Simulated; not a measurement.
Results of a calculation; reference values are marked as such.
All-electron atom: the hassium ion Hs2+ in [Rn] 5f14 6d5 7s1.

Level of theory: Dirac Kohn-Sham, PBE, spin-unpolarised, spherical densities, finite nucleus; open shells are shared between the two j in proportion to 2j + 1; Fermi nuclear charge, rms radius 5.97 fm (estimated from 0.836 A^(1/3) + 0.57 fm) (a radial shooting solver on a logarithmic mesh with Libxc functionals).

Energy parts (hartree):
| part | energy |
|---|---|
| total | -42860.1581 |
| kinetic | 58843.4310 |
| electron-nucleus | -116461.2600 |
| Hartree | 15409.8211 |
| exchange-correlation | -652.1501 |

Orbitals (lengths in bohr, moments of r in powers of bohr; r(90%) holds 90 % of the orbital's charge):
| orbital | occ. | eigenvalue (hartree) | r(90%) | <r^4> |
|---|---|---|---|---|
| 1s1/2 | 2 | -6375.729 | 0.0199 | 7.873e-08 |
| 2s1/2 | 2 | -1273.051 | 0.0695 | 9.692e-06 |
| 2p1/2 | 2 | -1238.184 | 0.0589 | 5.157e-06 |
| 2p3/2 | 4 | -913.6162 | 0.0759 | 0.00001385 |
| 3s1/2 | 2 | -337.8156 | 0.169 | 0.0003470 |
| 3p1/2 | 2 | -320.9577 | 0.161 | 0.0002824 |
| 3p3/2 | 4 | -243.1523 | 0.193 | 0.0005761 |
| 3d3/2 | 4 | -216.6988 | 0.171 | 0.0003495 |
| 3d5/2 | 6 | -202.7973 | 0.179 | 0.0004208 |
| 4s1/2 | 2 | -94.73666 | 0.351 | 0.006579 |
| 4p1/2 | 2 | -86.59833 | 0.349 | 0.006393 |
| 4p3/2 | 4 | -64.76693 | 0.407 | 0.01185 |
| 4d3/2 | 4 | -52.04913 | 0.405 | 0.01140 |
| 4d5/2 | 6 | -48.38834 | 0.420 | 0.01329 |
| 4f5/2 | 6 | -31.65972 | 0.405 | 0.01128 |
| 4f7/2 | 8 | -30.59992 | 0.412 | 0.01212 |
| 5s1/2 | 2 | -23.98365 | 0.688 | 0.09906 |
| 5p1/2 | 2 | -20.43270 | 0.707 | 0.1099 |
| 5p3/2 | 4 | -14.38551 | 0.826 | 0.2050 |
| 5d3/2 | 4 | -9.20431 | 0.899 | 0.2852 |
| 5d5/2 | 6 | -8.33140 | 0.938 | 0.3374 |
| 5f5/2 | 6 | -2.35905 | 1.21 | 0.9607 |
| 5f7/2 | 8 | -2.19391 | 1.24 | 1.075 |
| 6s1/2 | 2 | -4.52299 | 1.45 | 1.964 |
| 6p1/2 | 2 | -3.32781 | 1.59 | 2.778 |
| 6p3/2 | 4 | -2.20161 | 1.94 | 6.236 |
| 6d3/2 | 2 | -0.89656 | 2.73 | 24.11 |
| 6d5/2 | 3 | -0.81315 | 2.92 | 31.05 |
| 7s1/2 | 1 | -0.87397 | 3.58 | 70.72 |

The highest occupied level is 6d5/2 at -22.127 eV. The electron density at the nucleus is 2.46e+07 e/bohr^3. For comparison, the ionisation energy in NIST's Atomic Spectra Database is 29.3 eV (semi-empirical). In exact Kohn-Sham theory the highest level is minus the ionisation energy, but local and semilocal functionals leave it too shallow, through self-interaction and a potential that decays too fast; potentials with the right tail come closer. Summed over all electrons, <r^2> = 61.90 bohr^2, which gives a Langevin (diamagnetic) susceptibility term of -49 x 10^-6 cm^3/mol.

Beside tabulated values, note that spin-unpolarised runs miss the spin-polarisation part of the exchange energy of open shells.

Run time: the run behind this took 0.16 s (wall time) on one thread (processor not recorded).
